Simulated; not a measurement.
**One elementary step**

Start structure (CH6ClOSi (charge -1), closed shell), relaxed at PBE0-D4/def2-TZVPD:

| atom | x (Å) | y (Å) | z (Å) |
| --- | --- | --- | --- |
| Cl1 | -2.5224 | -0.8889 | 0.1200 |
| C2 | -0.9558 | -0.2847 | 0.8041 |
| Si3 | 0.3852 | 0.0940 | -0.6239 |
| O4 | 1.4138 | 0.5497 | 0.6862 |
| H5 | -1.2194 | 0.6032 | 1.3841 |
| H6 | -0.6272 | -1.0619 | 1.4986 |
| H7 | -0.5726 | 1.0263 | -1.3500 |
| H8 | 1.5968 | 0.4584 | -1.6083 |
| H9 | 0.2591 | -1.3125 | -1.1893 |
| H10 | 2.2423 | 0.8166 | 0.2788 |

The step: [CH₆ClOSi ([OH][SiH3][CH2][Cl])]⁻ → [CH₆OSi ([OH][CH2][SiH3]) + Cl]⁻; bonds formed: C2–O4; bonds broken: Cl1–C2, Si3–O4. Computed with an electronic-structure code (basis: def2-TZVPPD and def2-QZVPPD); correlated methods freeze the cores. Extrapolation: Hartree–Fock as exp(−7.88 √X), correlation as X^−2.97. Energies below are by CCSD(T) at an estimated basis limit (MP2 extrapolated from triple and quadruple zeta, plus CCSD(T) − MP2 in triple zeta).

Q: What are the electronic barrier and the energy of the step, from the start structure to the end structure? (Judge from chemistry; the value comes from the calculation.)

A: By the calculation: Barrier 101.4 kJ/mol; step energy -65.9 kJ/mol (downhill); reverse barrier, their difference, 167.4 kJ/mol. Barrier and step energy count from the start structure, the reverse barrier from the end structure.

The saddle point: One imaginary mode of 463i cm⁻¹.
| pair | start (Å) | saddle (Å) | end (Å) |
| --- | --- | --- | --- |
| C2–O4 | 2.51 | 1.93 | 1.40 |
| Cl1–C2 | 1.81 | 2.37 | 3.33 |
| Si3–O4 | 1.73 | 2.08 | 2.90 |

Zero-point energy (harmonic, PBE0-D4): ZPE is 171.7 kJ/mol at the start and 170.1 kJ/mol at the saddle, so the barrier goes from 101.4 to 99.8 kJ/mol.

First-order rate constant out of the start structure at 898 K by transition-state theory, with harmonic vibrational free energies alone and no tunnelling: ΔA‡ = 101.9 kJ/mol, so k = (kB T/h) exp(−ΔA‡/kB T) ≈ 10^7 s⁻¹ (an order of magnitude at best: rotation, the number of equivalent paths and anharmonicity are left out).

T1 diagnostic: at most 0.018.

Labels in which every atom is bracketed show which atoms are joined, not bond orders.

For scale, one of the runs: CCSD(T)/def2-TZVPPD, 278 basis functions, launched by `dft run in.yaml --threads 8 --pin off --events-out ev --progress --plain --max-ram 19148MiB`. The run took 50 s on 8 CPU threads of a Oxide Virtual Turin-like (shared host), with 7.5 GiB of host memory at its peak.
